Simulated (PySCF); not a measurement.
Family: inverted singlet-triplet and singlet-fission chromophores. Isolated molecules, 0 K electronic values unless said otherwise. Each species was relaxed from one start; no search for lower structures was made at this level. Strings in code marks are SMILES.

The HOMO from two functionals at the same geometries (PBE-D3(BJ)/def2-SVP), both in PySCF: PBE-D3(BJ)/def2-SVP and ωB97X-D3(BJ)/def2-SVP. 

```csv
species,PBE-D3(BJ)/def2-SVP (eV),ωB97X-D3(BJ)/def2-SVP (eV)
pentalene `C1=CC2=CC=CC2=C1`,-4.63,-7.82
azulene `c1ccc2cccc-2cc1`,-4.85,-7.59
calicene `C1=CC(=C2C=C2)C=C1`,-4.47,-7.79
sesquifulvalene `C1=CC=CC(=C2C=CC=C2)C=C1`,-4.67,-7.42
```

Over these rows, drawn at random from the members with no instability flagged (it was tested for open shells, ions and some series alone), PBE minus ωB97X-D3(BJ): mean +3.00 eV, from +2.74 eV to +3.32 eV.
